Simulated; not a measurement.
MgMe(SeMe) (C₂H₆MgSe). Charge 0, multiplicity 1. Geometry relaxed at PBE0-D4/def2-SVP.

Cartesian coordinates in Å:
```
Mg 0.810 -0.409 0.355
C 1.226 0.012 2.357
H 0.554 -0.534 3.041
H 1.118 1.087 2.582
H 2.259 -0.272 2.624
Se 0.334 -0.911 -1.988
C -1.336 0.117 -2.193
H -2.113 -0.226 -1.497
H -1.686 -0.059 -3.218
H -1.165 1.194 -2.064
```

Task: Estimate the harmonic wavenumbers at RKS PBE0-D4/def2-SVP (unscaled). Is this a minimum?

Result: 10i, 59, 72, 117, 152, 276, 576, 581, 586, 601, 897, 910, 1144, 1294, 1422, 1422, 1448, 1453, 3037, 3076, 3138, 3140, 3191, 3193 cm⁻¹. Yes, no mode is imaginary beyond noise. Zero-point energy 190.1 kJ/mol. Run time 55 s (4 threads of Arm Neoverse V2 on a shared host).
